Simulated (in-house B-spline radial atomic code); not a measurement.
Checks on a self-consistent run for the lawrencium ion Lr⁷⁺, [Rn] 5f10. Level of theory: Dirac-Hartree-Fock, average of configuration, Fermi nucleus of rms radius 5.94651 fm; calculated with a B-spline radial code for spherical atoms.

```tsv
orbital	q	ε (Eh)	<1/r>	<r²>	small-component weight
1s1/2	2	-5670.30325	152.528	0.00018702	0.16672
2s1/2	2	-1118.87560	39.6932	0.00269821	0.040274
2p1/2	2	-1082.89454	39.7614	0.00180543	0.040564
2p3/2	4	-831.68788	25.9982	0.00295602	0.032464
3s1/2	2	-298.86944	14.2063	0.0175721	0.014048
3p1/2	2	-282.28727	14.1317	0.0155912	0.014038
3p3/2	4	-222.22693	10.4847	0.0215619	0.011666
3d3/2	4	-196.77228	10.3659	0.0159881	0.01152
3d5/2	6	-185.59103	9.72746	0.0175405	0.010971
4s1/2	2	-85.82951	6.07451	0.0797105	0.0052974
4p1/2	2	-78.02108	5.96973	0.0783872	0.0052034
4p3/2	4	-61.31512	4.75521	0.102774	0.0043447
4d3/2	4	-49.11112	4.57618	0.0994599	0.0041073
4d5/2	6	-46.18480	4.35066	0.106815	0.0039026
5s1/2	2	-23.88106	2.74614	0.323781	0.0018397
5p1/2	2	-20.50952	2.63649	0.342954	0.0017377
5p3/2	4	-16.07851	2.18359	0.445348	0.0014183
4f5/2	6	-30.11972	4.1075	0.0952142	0.0035323
4f7/2	8	-29.30313	4.02333	0.0985487	0.0034474
5d3/2	4	-11.04325	1.97002	0.526467	0.001195
5d5/2	6	-10.36756	1.88088	0.566308	0.0011209
6s1/2	2	-6.70156	1.2128	1.41064	0.00051597
6p1/2	2	-5.46463	1.12492	1.61529	0.00045695
6p3/2	4	-4.50957	0.938937	2.13995	0.00034649
5f5/2	4.2857	-4.67910	1.48892	0.879241	0.00074149
5f7/2	5.7143	-4.56193	1.45508	0.91637	0.00071396
```

Electron-electron repulsion V_ee = 12862.6659 hartree.

**Question.** What total energy follows from the eigenvalues?

**Answer.** The eigenvalues count the repulsion twice, so E = Σqε - V_ee = -24832.379 - 12862.666 = -37695.045 hartree; the run printed -37695.045.

**Question.** Does the Dirac virial theorem hold?

**Answer.** For a point nucleus E = -2c²Σq·w, with w the small-component weight. Here Σq·w = 1.0016 and c = 137.0360, so the ratio E/(-2c²Σq·w) is 1.002008; the finite nucleus accounts for the departure from 1.

**Question.** What diamagnetic shielding (Lamb formula) and susceptibility (Langevin formula) do the radii give?

**Answer.** σ = (α²/3)Σq<1/r> = 972.543/(3·137.036²) = 17263 ppm, and χ = -0.79199×10⁻⁶·Σq<r²> = -28.28×10⁻⁶ cm³/mol with Σq<r²> = 35.703 bohr². Both are non-relativistic formulas without the paramagnetism of open shells; for so heavy an element the full relativistic shielding is larger by tens of per cent and can be twice as large.

Run time: a run of the calculation behind this took 1.5 s of wall time on one thread (processor not recorded).
